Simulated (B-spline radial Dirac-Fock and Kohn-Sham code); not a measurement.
## What relativity does to the binding energies of Fr⁷³⁺

System: Fr⁷³⁺, configuration [Ne] 3s2 3p2.

Both columns are ΔSCF binding energies of the configuration average from an atomic code on a B-spline grid: non-relativistic Hartree-Fock with a point nucleus, and Dirac-Fock with a finite nucleus and the Coulomb interaction alone, averaged over the two j levels with weights 2j+1.

```tsv
shell	Hartree-Fock (eV)	Dirac-Fock (eV)	shift (eV)	shift (%)
1s	96514.2	108538.0	+12023.78	+12.46
2s	21708.3	25181.5	+3473.14	+16.00
2p	21221.3	22526.0	+1304.77	+6.15
3s	9054.7	10144.9	+1090.17	+12.04
3p	8893.6	9391.7	+498.11	+5.60
```

Relativity binds 1s, 2s, 2p, 3s, 3p more strongly, among those listed most of all 2s in relative terms.

Values without a named source are computed, but for edge energies of neutral atoms, which are taken from tables.
